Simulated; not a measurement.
Re+, configuration [Xe] 4f14 5d5 6s1 (the NIST ground configuration). All-electron calculation, scalar-relativistic Kohn-Sham, PBE, spin-unpolarised, spherical densities, finite nucleus; Fermi nuclear charge, rms radius 5.3698 fm. Program: a radial shooting solver on a logarithmic mesh with Libxc functionals.

Unscreened Slater integrals over Kohn-Sham orbitals (hartree). Empty in this configuration: 6p.

| integral | value |
|---|---|
| F0(6s,6s) | 0.31459 |
| F0(6s,5d) | 0.36499 |
| G2(6s,5d) | 0.10342 |
| F0(6s,4f) | 0.41326 |
| G3(6s,4f) | 0.011732 |
| F0(6s,5p) | 0.39148 |
| G1(6s,5p) | 0.029559 |
| F0(6s,6p) | 0.26534 |
| G1(6s,6p) | 0.15834 |
| F0(5d,5d) | 0.49144 |
| F2(5d,5d) | 0.24940 |
| F4(5d,5d) | 0.16271 |
| F0(5d,4f) | 0.64628 |
| F2(5d,4f) | 0.14142 |
| F4(5d,4f) | 0.065054 |
| G1(5d,4f) | 0.051244 |
| G3(5d,4f) | 0.045231 |
| G5(5d,4f) | 0.035394 |
| F0(5d,5p) | 0.58003 |
| F2(5d,5p) | 0.27362 |
| G1(5d,5p) | 0.31998 |
| G3(5d,5p) | 0.19641 |
| F0(5d,6p) | 0.28926 |
| F2(5d,6p) | 0.096282 |
| G1(5d,6p) | 0.054820 |
| G3(5d,6p) | 0.041083 |
| F0(4f,4f) | 1.5866 |
| F2(4f,4f) | 0.77123 |
| F4(4f,4f) | 0.48748 |
| F6(4f,4f) | 0.35175 |
| F0(4f,5p) | 0.91496 |
| F2(4f,5p) | 0.28928 |
| G2(4f,5p) | 0.12344 |
| G4(4f,5p) | 0.10052 |
| F0(4f,6p) | 0.31338 |
| F2(4f,6p) | 0.028086 |
| G2(4f,6p) | 0.0067246 |
| G4(4f,6p) | 0.0061046 |
| F0(5p,5p) | 0.74550 |
| F2(5p,5p) | 0.40130 |
| F0(5p,6p) | 0.30193 |
| F2(5p,6p) | 0.061760 |
| G0(5p,6p) | 0.010878 |
| G2(5p,6p) | 0.014473 |
| F0(6p,6p) | 0.23618 |
| F2(6p,6p) | 0.12736 |

Derived for the open shells (J is the average intra-shell exchange parameter used in DFT+U). 5d: Racah B = F2/49 - 5 F4/441 = 0.003245 hartree, C = 35 F4/441 = 0.01291 hartree, C/B = 3.98, F4/F2 = 0.652, J = (F2 + F4)/14 = 0.02944 hartree.

Time and hardware: the calculation behind this took 0.24 s of wall time on one thread of Arm Neoverse N1. The host was shared with other jobs, which can slow a run.
